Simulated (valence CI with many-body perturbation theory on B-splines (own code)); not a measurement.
E1 transitions of Bk¹⁶⁺

Level of theory: relativistic CI+MBPT: three valence electrons over a frozen Dirac-Fock core [Xe] 4f14 5d10, radial functions for each j: 7 s, 7 p, 7 d, 7 f, 4 g, 2 h, with the one-electron correlation potential Σ1 (screened to all orders), the two-electron term Σ2, the three-electron term Σ3, Breit, model QED; selected single and double excitations, second order for the rest, scaled by the run's own slope (own B-spline code, finite nucleus).

No measured spectrum was set against this ion. As an estimate, terms of the open shell hold to a few per cent of their energy, and close levels can change places; configurations with another count of f electrons can be misplaced by thousands of cm⁻¹. The lowest computed level is not the ground level that NIST lists (2F°5/2, for many ions itself from theory).

Lines 51 to 100 of 547 in falling wavelength, among levels below 789050 cm⁻¹, chosen from the strongest by gf and those to the six lowest levels. Wavelengths and rates use the calculated energies, so an error of 5000 cm⁻¹ moves a line at 447.1 Å by 2.2 % and its rate by three times that or more. Electric multipoles are in the length gauge, E1 and E2 with the static RPA response of the core. Weak lines are less certain than strong ones. Lines between different terms over intervals too small for the method are left out, as are lines whose strength nearly cancels. Where a level lies close to another of its J and parity, the split of strength between their lines is uncertain. The highest levels of a list are the least certain.

Levels are named by their leading jj configuration (3d3/2^4 stands for four electrons in 3d with j = 3/2), which in mixed levels can hold well under half, so a name can repeat and another be missing. Letters in brackets count levels of one name in rising energy.

```tsv
λ vac (Å)	Upper	Lower	A (s⁻¹)	log gf	Branch %
447.1	(5f5/2^2 5f7/2) J=9/2	(5f7/2^2 6s) J=9/2	4.81e+08	-0.84	14.3
445.8	(5f5/2 5f7/2 6p1/2) J=9/2 [b]	(5f5/2 5f7/2 6s) J=9/2 [b]	9.82e+08	-0.53	25.3
445.6	(5f5/2 5f7/2 6p3/2) J=9/2 [e]	(5f7/2 6s 6p3/2) J=7/2 [b]	6.58e+08	-0.71	1.6
444.2	(5f5/2 5f7/2 6s) J=7/2 [a]	(5f7/2 6s^2) J=7/2	7.34e+07	-1.76	97.6
444.1	(5f7/2^2 6p1/2) J=11/2	(5f5/2 5f7/2 6s) J=13/2	2.31e+09	-0.09	51.4
443.5	(5f7/2 6s 6p1/2) J=5/2	(5f7/2 6s^2) J=7/2	1.81e+09	-0.49	93.6
442.9	(5f5/2 5f7/2 6p1/2) J=1/2	(5f5/2 5f7/2 6s) J=3/2 [b]	2.36e+09	-0.86	38.6
442.3	(5f7/2 6s 6p1/2) J=7/2 [a]	(5f5/2 6s^2) J=5/2	4.72e+08	-0.96	62.4
441.8	(5f5/2^2 5f7/2) J=11/2	(5f5/2 5f7/2 6s) J=9/2 [a]	5.57e+08	-0.71	25.2
441.8	(5f7/2^2 6p1/2) J=7/2 [b]	(5f7/2^2 6s) J=7/2	7.16e+08	-0.78	10.2
440.9	(5f7/2 6p1/2 6p3/2) J=5/2 [b]	(5f7/2 6s 6p3/2) J=5/2 [b]	7.97e+08	-0.86	1.8
440.8	(5f5/2^2 6p1/2) J=9/2	(5f5/2^2 6s) J=7/2	2.66e+09	-0.11	46.4
440.6	(5f7/2^2 6p1/2) J=7/2 [a]	(5f7/2^2 6s) J=9/2	5.90e+08	-0.86	9.9
439.3	(5f5/2 5f7/2 6p1/2) J=7/2 [a]	(5f5/2 5f7/2 6s) J=7/2 [a]	1.17e+09	-0.57	18.3
439.0	(6s 6p1/2^2) J=1/2	(6s^2 6p1/2) J=1/2	4.04e+09	-0.63	100.0
439.0	(5f5/2^2 6p1/2) J=1/2	(5f5/2^2 6s) J=1/2	4.45e+09	-0.59	72.5
438.3	(5f5/2 5f7/2 6p1/2) J=5/2 [b]	(5f5/2 5f7/2 6s) J=5/2 [b]	1.44e+09	-0.60	30.8
437.1	(5f5/2 5f7/2 6p1/2) J=9/2 [a]	(5f7/2 6s 6p1/2) J=7/2 [b]	4.47e+08	-0.89	7.2
436.9	(5f5/2 5f7/2 6p1/2) J=5/2 [b]	(5f5/2 5f7/2 6s) J=3/2 [a]	1.27e+09	-0.66	27.2
436.9	(5f5/2 5f7/2 6s) J=9/2 [a]	(5f7/2 6s^2) J=7/2	5.36e+08	-0.81	100.0
436.4	(5f5/2 5f7/2 6p1/2) J=7/2 [a]	(5f7/2 6s 6p1/2) J=7/2 [b]	9.59e+08	-0.66	14.9
435.9	(5f5/2 5f7/2 6p1/2) J=3/2 [b]	(5f5/2 5f7/2 6s) J=5/2 [b]	1.50e+09	-0.77	27.5
435.7	(5f5/2^2 6p1/2) J=9/2	(5f5/2 6s 6p1/2) J=7/2	6.31e+08	-0.75	11.0
435.3	(5f5/2^2 5f7/2) J=7/2 [a]	(5f5/2 5f7/2 6s) J=7/2 [b]	1.16e+09	-0.58	23.7
435.2	(5f5/2^2 5f7/2) J=9/2	(5f5/2 5f7/2 6s) J=7/2 [b]	6.61e+08	-0.73	19.6
435.0	(5f5/2 5f7/2 6p1/2) J=11/2 [a]	(5f5/2 5f7/2 6s) J=11/2 [a]	1.72e+09	-0.23	40.5
434.7	(5f5/2 5f7/2^2) J=9/2 [a]	(5f7/2^2 6s) J=9/2	7.80e+08	-0.66	25.6
434.6	(5f5/2 5f7/2 6p1/2) J=3/2 [b]	(5f5/2 5f7/2 6s) J=3/2 [a]	2.09e+09	-0.63	38.2
433.3	(5f5/2 6p1/2^2) J=5/2	(5f5/2^2 6s) J=5/2	2.60e+09	-0.36	26.3
432.9	(5f5/2 5f7/2 6p1/2) J=5/2 [a]	(5f5/2 5f7/2 6s) J=7/2 [a]	3.04e+09	-0.29	49.1
432.7	(5f5/2 5f7/2^2) J=5/2 [b]	(5f7/2^2 6s) J=3/2	1.24e+09	-0.68	34.6
432.3	(5f5/2^2 6p1/2) J=5/2	(5f5/2 6s 6p1/2) J=5/2 [b]	2.82e+09	-0.32	31.1
431.1	(5f5/2^2 5f7/2) J=13/2	(5f7/2^2 6s) J=13/2	4.48e+08	-0.76	35.3
430.4	(5f5/2 5f7/2 6p1/2) J=1/2	(5f5/2 5f7/2 6s) J=3/2 [a]	2.45e+09	-0.87	40.2
430.2	(5f5/2 5f7/2 6p1/2) J=7/2 [b]	(5f7/2 6s 6p1/2) J=5/2	1.74e+09	-0.41	19.8
430.0	(6p1/2^2 6p3/2) J=3/2	(6s 6p1/2 6p3/2) J=3/2 [b]	1.31e+09	-0.84	2.7
429.9	(5f5/2 5f7/2 6s) J=9/2 [b]	(5f7/2 6s^2) J=7/2	4.61e+08	-0.89	100.0
429.5	(5f5/2 5f7/2 6p1/2) J=7/2 [b]	(5f5/2 5f7/2 6s) J=7/2 [a]	9.78e+08	-0.66	11.2
429.1	(5f7/2^2 6p1/2) J=7/2 [a]	(5f5/2 5f7/2 6s) J=7/2 [b]	6.52e+08	-0.84	11.0
429.0	(5f5/2 5f7/2 6p1/2) J=9/2 [a]	(5f5/2 5f7/2 6s) J=11/2 [a]	2.34e+09	-0.19	37.6
428.1	(5f5/2^2 6s) J=3/2	(5f5/2 6s^2) J=5/2	7.10e+08	-1.11	95.0
428.0	(5f5/2 6p1/2^2) J=5/2	(5f5/2^2 6s) J=3/2	2.64e+09	-0.36	26.7
427.5	(5f5/2 5f7/2^2) J=13/2 [b]	(5f7/2^2 6s) J=11/2	1.47e+09	-0.25	42.5
426.9	(5f7/2^2 6p1/2) J=1/2	(5f7/2^2 6s) J=1/2	6.10e+09	-0.48	87.6
426.8	(5f5/2 5f7/2 6p1/2) J=11/2 [b]	(5f7/2^2 6s) J=13/2	3.72e+09	0.09	67.8
426.8	(5f5/2 5f7/2 6p1/2) J=7/2 [b]	(5f7/2 6s 6p1/2) J=7/2 [b]	1.59e+09	-0.46	18.1
426.4	(5f5/2 5f7/2^2) J=9/2 [c]	(5f7/2^2 6s) J=7/2	9.63e+08	-0.58	47.9
425.8	(5f5/2^2 6p1/2) J=5/2	(5f5/2 6s 6p1/2) J=3/2	3.00e+09	-0.31	33.0
425.0	(5f5/2 5f7/2 6p1/2) J=3/2 [c]	(5f7/2^2 6s) J=5/2	1.39e+09	-0.82	31.4
424.4	(5f7/2^2 6p1/2) J=7/2 [b]	(5f7/2^2 6s) J=9/2	3.87e+09	-0.08	55.1
```

Q: How does gf follow from A for the line at 447.1 Å?

A: gf = 1.4992 × (2J+1)_upper × A / σ², with σ = 223660 cm⁻¹ and 2J+1 = 10: gf = 0.144.

Cost: the calculation behind this needed 2.3 min on one thread of Intel Xeon at 2.3 GHz. The host was shared, so the time is rough.
